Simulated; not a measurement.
Reactions of C$_{3}$H$_{6}$O$_{2}$, SMILES `COC=CO`.

Gas-phase electronic energies from the program, PBE0-D4/def2-TZVP geometries. CCSD(T)/CBS is the MP2 limit (def2-TZVPP, def2-QZVPP) plus CCSD(T) − MP2 in def2-TZVPP, frozen cores. This one scheme is used for every species. Double bonds are as drawn, so ΔE can hold a change between cis and trans. Functionals use def2-TZVPP. B3LYP here is the variant with VWN-RPA as its local correlation; programs differ in this. For Se outer-core shells are correlated without core-valence functions, which leaves a few kJ/mol of doubt a bond. Scalar relativity is left out up to krypton. One conformer a species, not always the lowest.

```csv
reaction,B3LYP-D4 (kJ/mol)
`CO/C=C/O` + NH₃ → `CO/C=C/N` + H₂O,-19
`CO/C=C/O` + HCl → `O/C=C\Cl` + CH₃OH,-22
`CO/C=C/O` + H₂Se → `CO/C=C\[SeH]` + H₂O,-42
`CO/C=C/O` + `OBCl` → `O/C=C/B(O)Cl` + CH₃OH,-111
```

Q: Give the CCSD(T)/CBS values in the same order. (Best estimate.)

A: The calculation gave: -23, -25, -50, -115 kJ/mol.

Largest T1 diagnostic: 0.013, for `O/C=C/B(O)Cl`.

Wall-clock times of runs on species here: PBE0-D4/def2-TZVP vibrational analysis (9 runs), 0.8 s to 2.9 min each. They ran on 2 to 4 threads of AMD EPYC 7R13 or Arm Neoverse V1 (where recorded). Some shared hosts; development build.
